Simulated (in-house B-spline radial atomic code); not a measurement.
Ionisation energies with and without relativity, with size and susceptibility from the Dirac run. Dirac energy differences include first-order Breit, QED and recoil terms. NIST's values go from ground level to ground level; the uncertainty of those that are theory runs from under 0.1 % in few-electron ions to several per cent in heavy many-electron ones. Computed with a radial B-spline atomic code at the basis-set limit: non-relativistic Hartree-Fock and Dirac-Hartree-Fock, averages of the configuration (point nuclei without relativity, finite nuclei with it).

```
ion      configuration  configuration after  ionisation non-relativistic (eV)  ionisation Dirac Breit and QED (eV)  tabulated value (eV)  radius at density 0.001 (bohr)  diamagnetic susceptibility (10⁻⁶ cm³/mol)
Ca+           [Ar] 4s1         [Ne] 3s2 3p6                            11.311                               11.352              11.87172                           4.349                                    -24.609
Sc+       [Ar] 3d1 4s1             [Ar] 3d1                                 ?                                    ?                     ?                               ?                                          ?
Cu+          [Ar] 3d10             [Ar] 3d9                            17.517                               17.325              20.29239                           3.166                                     -14.73
Te+  [Kr] 4d10 5s2 5p3    [Kr] 4d10 5s2 5p2                            17.148                               17.187                  18.6                           4.282                                    -39.644
 I+  [Kr] 4d10 5s2 5p4    [Kr] 4d10 5s2 5p3                            18.956                               19.009              19.13126                           4.213                                    -40.277
Yb+      [Xe] 4f14 6s1            [Xe] 4f14                                 ?                                    ?                     ?                               ?                                          ?
Cf+      [Rn] 5f10 7s1            [Rn] 5f10                             9.535                               11.237                    12                           4.481                                     -55.64
```

Question: Fill in the row of Sc+.

Answer: ionisation non-relativistic (eV): 12.017; ionisation Dirac Breit and QED (eV): 12.076; tabulated value (eV): 12.79977; radius at density 0.001 (bohr): 4.299; diamagnetic susceptibility (10⁻⁶ cm³/mol): -24.122.

Question: Fill in the row of Yb+.

Answer: ionisation non-relativistic (eV): 10.518; ionisation Dirac Breit and QED (eV): 11.269; tabulated value (eV): 12.17919; radius at density 0.001 (bohr): 4.396; diamagnetic susceptibility (10⁻⁶ cm³/mol): -40.838.

Cost: 28 timed runs behind this needed 0.05 to 3.3 s of wall time each (median 0.53 s), on one thread (processor not recorded).
